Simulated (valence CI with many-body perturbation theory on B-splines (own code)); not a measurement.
## Basis-set convergence for Bk64+

Computed by valence CI with perturbative core correlation (CI+MBPT): five valence electrons over a frozen Dirac-Fock core [Ar] 3d10, a basis of 9 s, 9 p, 8 d, 6 f, 3 g, 1 h functions for each j, with the one-electron correlation potential Σ1, the two-electron term Σ2, the three-electron term Σ3, Breit, model QED; selected CI, second order for the rest, scaled by the run's own slope (own B-spline code, finite nucleus).

The last digits are not significant, and no measured levels were compared; by estimate large intervals hold to a few tenths of a per cent, small ones and those within an open d or f shell to about a per cent. Among the levels kept, up to 620 cm⁻¹ of a level comes from second order outside the variational space, and about a tenth of that is noise between levels of different J, which matters for small intervals.

The reference run has the lowest level (4s^2 4p1/2^2 4p3/2) J=3/2 and an ionisation energy of 4446.84 eV. Its largest variational space holds 20000 state functions.

Levels are named by their leading jj configuration (3d3/2^4 stands for four electrons in 3d with j = 3/2), which in mixed levels can hold well under half, so a name can repeat and another be missing. Letters in brackets count levels of one name in rising energy.

Changed runs:
A. basis 6 s, 6 p, 5 d, 3 f, 1 g
B. basis 5 s, 5 p, 4 d, 2 f

Excitation energies of the reference run in cm⁻¹, and shifts in cm⁻¹:

| Level | Reference | A | B |
| --- | --- | --- | --- |
| (4s^2 4p1/2^2 4d3/2) J=3/2 | 1929240 | +141 | +975 |
| (4s^2 4p1/2^2 4d5/2) J=5/2 | 2687620 | +200 | +1186 |
| (4s^2 4p1/2 4p3/2^2) J=3/2 | 3267830 | -218 | -734 |
| (4s^2 4p1/2 4p3/2^2) J=5/2 | 3329380 | -64 | -141 |
| (4s^2 4p1/2 4p3/2^2) J=1/2 | 3412050 | -0.5 | +109 |
| (4s 4p1/2^2 4p3/2^2) J=5/2 | 4598880 | -218 | -690 |
| (4s 4p1/2^2 4p3/2^2) J=1/2 | 4781730 | -59 | -52 |
| (4s^2 4p1/2^2 4f5/2) J=5/2 | 4789250 | +918 | +3827 |
| (4s 4p1/2^2 4p3/2^2) J=3/2 | 4796920 | -92 | -120 |
| (4s^2 4p1/2^2 4f7/2) J=7/2 | 5022590 | +1056 | +4108 |
| (4s^2 4p1/2 4p3/2 4d3/2) J=5/2 [a] | 5182870 | -95 | +46 |
| (4s^2 4p1/2 4p3/2 4d3/2) J=3/2 [a] | 5193910 | -132 | -75 |
| Ionisation energy (eV) | 4446.84 | -0.06 | -0.20 |

Time and hardware: 3 timed runs behind this took 35 to 71 s of wall time each, on one thread of Arm Neoverse V1. The hosts were shared, so the times are rough.
